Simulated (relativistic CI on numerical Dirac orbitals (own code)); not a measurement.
**Bh⁶⁺: computed level list**

Computed by Dirac-Coulomb-Breit CI, separate exchange-only KLI orbitals for each configuration, QED by a radiative potential, unscaled Slater integrals (own radial code, finite nucleus).

Configuration list (outside the closed core [Xe] 4f14 5d10 6s2): 5f¹⁴6p⁶6d, 5f¹⁴6p⁶7s, 5f¹⁴6p⁶6f, 5f¹⁴6p⁶7p, 5f¹⁴6p⁵6d², 5f¹⁴6p⁶6g, 5f¹⁴6p⁶7d, 5f¹⁴6p⁶8s, 5f¹⁴6p⁶8p, 5f¹³6p⁶6d², 5f¹⁴6p⁶5g, 5f¹⁴6p⁶7f, 5f¹³6p⁶6d7s, 5f¹⁴6p⁶9s, 5f¹⁴6p⁵6d6f, 5f¹⁴6p⁶9p, 5f¹³6p⁶6d5g, 5f¹⁴6p⁵6d7s, 5f¹³6p⁶6d7p, 5f¹⁴6p⁵6d6g, 5f¹⁴6p⁵6d7p, 5f¹³6p⁶6d6f, 5f¹³6p⁶6d7d, 5f¹³6p⁶6d8s. Double excitations out of closed p, d and f shells are left out; levels of such configurations are missing from the list, as are those of other unlisted configurations, and high levels can miss mixing partners.

The lowest level is 5f¹⁴6p⁶6d ²D3/2, with 99 % of that term; Hund's rules for 5f¹⁴6p⁶6d give ²D with J = 3/2, in agreement.

| No. | Configuration | Term | J | E (eV) | % | Landé g | jj configuration (%) |
| --- | --- | --- | --- | --- | --- | --- | --- |
| 1 | 5f¹⁴6p⁶6d | ²D | 3/2 | 0.0000 | 99 | 0.798 | 6d3/2 (99) |
| 2 | 5f¹⁴6p⁶6d | ²D | 5/2 | 2.3590 | 99 | 1.200 | 6d5/2 (99) |
| 3 | 5f¹⁴6p⁶7s | ²S | 1/2 | 6.9439 | 99 | 2.001 | 7s (99) |
| 4 | 5f¹⁴6p⁶7p | ²P° | 1/2 | 16.5038 | 98 | 0.665 | 7p1/2 (98) |
| 5 | 5f¹⁴6p⁶7p | ²P° | 3/2 | 23.2028 | 99 | 1.334 | 7p3/2 (99) |
| 6 | 5f¹⁴6p⁶6f | ²F° | 5/2 | 33.2949 | 93 | 0.858 | 6f5/2 (93) |
| 7 | 5f¹⁴6p⁶6f | ²F° | 7/2 | 33.5673 | 94 | 1.141 | 6f7/2 (94) |
| 8 | 5f¹⁴6p⁶7d | ²D | 3/2 | 35.4893 | 99 | 0.799 | 7d3/2 (99) |
| 9 | 5f¹⁴6p⁵6d² | ⁴D° | 1/2 | 35.8367 | 89 | 0.087 | 6p3/2^3 6d3/2^2 (79) |
| 10 | 5f¹⁴6p⁵6d² | ⁴D° | 3/2 | 35.9073 | 46 | 1.144 | 6p3/2^3 6d3/2^2 (77) |
| 11 | 5f¹³6p⁶6d² | ⁴F° | 7/2 | 36.1795 | 32 | 1.135 | 5f7/2^7 6d3/2^2 (84) |
| 12 | 5f¹³6p⁶6d² | ⁴D° | 5/2 | 36.2906 | 32 | 1.267 | 5f7/2^7 6d3/2^2 (76) |
| 13 | 5f¹³6p⁶6d² | ⁴P° | 3/2 | 36.3364 | 30 | 1.431 | 5f7/2^7 6d3/2^2 (67) |
| 14 | 5f¹⁴6p⁶7d | ²D | 5/2 | 36.3536 | 99 | 1.200 | 7d5/2 (99) |
| 15 | 5f¹⁴6p⁵6d² | ⁴F° | 5/2 | 36.7392 | 37 | 1.095 | 6p3/2^3 6d3/2^2 (76) |
| 16 | 5f¹⁴6p⁶8s | ²S | 1/2 | 36.7985 | 100 | 2.002 | 8s (100) |
| 17 | 5f¹³6p⁶6d² | ²I° | 11/2 | 36.9804 | 40 | 0.992 | 5f7/2^7 6d3/2^2 (94) |
| 18 | 5f¹³6p⁶6d² | ⁴H° | 9/2 | 37.0721 | 26 | 1.042 | 5f7/2^7 6d3/2^2 (91) |
| 19 | 5f¹⁴6p⁵6d² | ⁴D° | 5/2 | 37.6216 | 28 | 1.264 | 6p3/2^3 6d3/2 6d5/2 (66) |
| 20 | 5f¹⁴6p⁵6d² | ⁴G° | 7/2 | 37.7039 | 29 | 1.057 | 6p3/2^3 6d3/2^2 (79) |
| 21 | 5f¹³6p⁶6d² | ⁴F° | 9/2 | 38.0516 | 45 | 1.232 | 5f7/2^7 6d3/2 6d5/2 (59) |
| 22 | 5f¹³6p⁶6d² | ⁴P° | 1/2 | 38.1795 | 30 | 1.509 | 5f7/2^7 6d3/2 6d5/2 (78) |
| 23 | 5f¹⁴6p⁵6d² | ⁴D° | 7/2 | 38.3466 | 42 | 1.310 | 6p3/2^3 6d3/2 6d5/2 (59) |
| 24 | 5f¹³6p⁶6d² | ⁴F° | 3/2 | 38.6576 | 24 | 1.040 | 5f7/2^7 6d3/2 6d5/2 (64) |
| 25 | 5f¹³6p⁶6d² | ⁴P° | 5/2 | 38.8146 | 19 | 1.190 | 5f7/2^7 6d3/2 6d5/2 (45) |
| 26 | 5f¹⁴6p⁵6d² | ⁴G° | 11/2 | 38.9198 | 39 | 1.213 | 5f7/2^7 6d3/2 6d5/2 (44) |
| 27 | 5f¹³6p⁶6d² | ²G° | 7/2 | 38.9379 | 32 | 1.068 | 5f7/2^7 6d3/2 6d5/2 (79) |
| 28 | 5f¹³6p⁶6d² | ²P° | 3/2 | 38.9503 | 26 | 1.185 | 5f7/2^7 6d3/2 6d5/2 (41) |
| 29 | 5f¹³6p⁶6d² | ⁴I° | 13/2 | 39.0125 | 66 | 1.115 | 5f7/2^7 6d3/2 6d5/2 (100) |
| 30 | 5f¹⁴6p⁵6d² | ⁴G° | 9/2 | 39.0952 | 37 | 1.196 | 6p3/2^3 6d3/2 6d5/2 (52) |
| 31 | 5f¹³6p⁶6d² | ⁴D° | 7/2 | 39.1219 | 28 | 1.203 | 5f7/2^7 6d3/2 6d5/2 (60) |
| 32 | 5f¹³6p⁶6d² | ⁴H° | 11/2 | 39.3096 | 46 | 1.092 | 5f7/2^7 6d3/2 6d5/2 (91) |
| 33 | 5f¹⁴6p⁵6d² | ²D° | 3/2 | 39.3542 | 29 | 1.049 | 6p3/2^3 6d3/2 6d5/2 (42) |
| 34 | 5f¹⁴6p⁵6d² | ⁴P° | 5/2 | 39.4788 | 24 | 1.166 | 6p3/2^3 6d3/2 6d5/2 (53) |
| 35 | 5f¹³6p⁶6d² | ²P° | 1/2 | 39.6978 | 45 | 0.626 | 5f7/2^7 6d3/2 6d5/2 (63) |
| 36 | 5f¹³6p⁶6d² | ²K° | 15/2 | 39.8124 | 53 | 1.128 | 5f7/2^7 6d3/2 6d5/2 (92) |
| 37 | 5f¹³6p⁶6d² | ²D° | 5/2 | 39.8856 | 30 | 0.991 | 5f7/2^7 6d3/2 6d5/2 (63) |
| 38 | 5f¹³6p⁶6d² | ²G° | 7/2 | 39.8987 | 27 | 1.092 | 5f7/2^7 6d3/2^2 (47) |
| 39 | 5f¹³6p⁶6d² | ²H° | 9/2 | 39.9252 | 27 | 1.067 | 5f7/2^7 6d3/2 6d5/2 (83) |
| 40 | 5f¹⁴6p⁵6d² | ⁴P° | 3/2 | 40.1426 | 16 | 1.320 | 6p3/2^3 6d3/2^2 (51) |
| 41 | 5f¹⁴6p⁵6d² | ²G° | 7/2 | 40.2820 | 23 | 1.121 | 6p3/2^3 6d3/2 6d5/2 (48) |
| 42 | 5f¹³6p⁶6d² | ²F° | 5/2 | 40.3945 | 42 | 0.981 | 5f7/2^7 6d3/2 6d5/2 (81) |
| 43 | 5f¹⁴6p⁶8p | ²P° | 1/2 | 40.6150 | 68 | 0.753 | 8p1/2 (68) |
| 44 | 5f¹³6p⁶6d² | ⁴H° | 13/2 | 40.6969 | 63 | 1.168 | 5f7/2^7 6d3/2 6d5/2 (66) |
| 45 | 5f¹⁴6p⁵6d² | ⁴G° | 11/2 | 40.7489 | 40 | 1.183 | 5f7/2^7 6d3/2 6d5/2 (48) |
| 46 | 5f¹³6p⁶6d² | ²P° | 3/2 | 40.7688 | 42 | 1.194 | 5f7/2^7 6d3/2 6d5/2 (55) |
| 47 | 5f¹³6p⁶6d² | ²G° | 7/2 | 40.7851 | 29 | 1.009 | 6p3/2^3 6d3/2 6d5/2 (37) |
| 48 | 5f¹³6p⁶6d² | ⁴F° | 5/2 | 40.8244 | 25 | 1.101 | 5f7/2^7 6d3/2 6d5/2 (51) |
| 49 | 5f¹³6p⁶6d² | ⁴F° | 9/2 | 40.8888 | 38 | 1.175 | 5f7/2^7 6d3/2 6d5/2 (66) |
| 50 | 5f¹³6p⁶6d² | ⁴I° | 9/2 | 40.9002 | 53 | 0.843 | 5f5/2^5 5f7/2^8 6d3/2^2 (78) |
| 51 | 5f¹³6p⁶6d² | ²P° | 1/2 | 40.9353 | 50 | 1.248 | 5f7/2^7 6d5/2^2 (43) |
| 52 | 5f¹⁴6p⁵6d² | ²H° | 11/2 | 41.0568 | 34 | 1.141 | 5f7/2^7 6d3/2 6d5/2 (52) |
| 53 | 5f¹³6p⁶6d² | ⁴H° | 7/2 | 41.1100 | 27 | 0.995 | 5f5/2^5 5f7/2^8 6d3/2^2 (42) |
| 54 | 5f¹³6p⁶6d² | ²F° | 5/2 | 41.1337 | 25 | 1.019 | 5f5/2^5 5f7/2^8 6d3/2^2 (40) |
| 55 | 5f¹³6p⁶6d² | ²S° | 1/2 | 41.1694 | 34 | 1.067 | 5f5/2^5 5f7/2^8 6d3/2^2 (44) |
| 56 | 5f¹³6p⁶6d² | ²D° | 3/2 | 41.3229 | 45 | 0.909 | 5f5/2^5 5f7/2^8 6d3/2^2 (68) |
| 57 | 5f¹³6p⁶6d² | ²G° | 7/2 | 41.3367 | 37 | 1.039 | 5f7/2^7 6d3/2 6d5/2 (57) |
| 58 | 5f¹³6p⁶6d² | ²G° | 9/2 | 41.3411 | 42 | 1.127 | 5f7/2^7 6d3/2 6d5/2 (64) |
| 59 | 5f¹⁴6p⁵6d² | ²D° | 5/2 | 41.5487 | 25 | 1.148 | 6p3/2^3 6d5/2^2 (43) |
| 60 | 5f¹⁴6p⁵6d² | ²P° | 1/2 | 41.6046 | 40 | 1.301 | 6p3/2^3 6d3/2 6d5/2 (50) |
| 61 | 5f¹⁴6p⁵6d² | ²F° | 7/2 | 41.7318 | 42 | 1.163 | 6p3/2^3 6d5/2^2 (28) |
| 62 | 5f¹³6p⁶6d² | ⁴G° | 11/2 | 41.7413 | 35 | 1.148 | 5f7/2^7 6d5/2^2 (56) |
| 63 | 5f¹⁴6p⁵6d² | ²D° | 3/2 | 41.7806 | 18 | 1.082 | 5f7/2^7 6d5/2^2 (40) |
| 64 | 5f¹⁴6p⁵6d² | ⁴F° | 9/2 | 41.8219 | 34 | 1.174 | 6p3/2^3 6d5/2^2 (50) |
| 65 | 5f¹³6p⁶6d² | ⁴I° | 15/2 | 41.8403 | 53 | 1.137 | 5f7/2^7 6d5/2^2 (92) |
| 66 | 5f¹⁴6p⁵6d² | ²D° | 5/2 | 42.1077 | 27 | 1.182 | 5f7/2^7 6d5/2^2 (35) |
| 67 | 5f¹⁴6p⁵6d² | ²G° | 9/2 | 42.1478 | 33 | 1.130 | 6p3/2^3 6d3/2 6d5/2 (53) |
| 68 | 5f¹³6p⁶6d² | ²G° | 7/2 | 42.2709 | 25 | 1.106 | 5f7/2^7 6d5/2^2 (35) |
| 69 | 5f¹³6p⁶6d² | ²D° | 5/2 | 42.3555 | 27 | 1.166 | 5f7/2^7 6d5/2^2 (38) |
| 70 | 5f¹³6p⁶6d² | ⁴F° | 3/2 | 42.4330 | 19 | 1.182 | 6p3/2^3 6d3/2 6d5/2 (37) |

Energies count from the lowest computed level; ° marks odd parity. Filled j subshells are mostly left out of the jj labels.

The mean weight of the leading LS term, summed over parents, in these 70 levels is 45 %, and that of the leading jj configuration (from the same eigenvectors) 66 %, so jj coupling describes them better and the LS labels are nominal.

At this charge configurations can still be misplaced by up to about 7 % of their energy. Levels and lines within the n = 5 or 6 shells can be off by up to 10 % or somewhat more, and those that change n by about 2 %, since core polarisation is missing. Levels that differ in their count of f electrons can be misplaced by several ten thousand cm⁻¹, since the correlation energy of f electrons is missing or only estimated; rates across such gaps can be off by orders of magnitude.

LS names give the leading component of a level, which can be under half, so a name can repeat, a term be missing and a line seem to break the LS rules.

Run time: the calculation behind this took 5.2 s of wall time on one thread of Intel Xeon Platinum 8488C (Sapphire Rapids). The host was shared, so the time is rough.
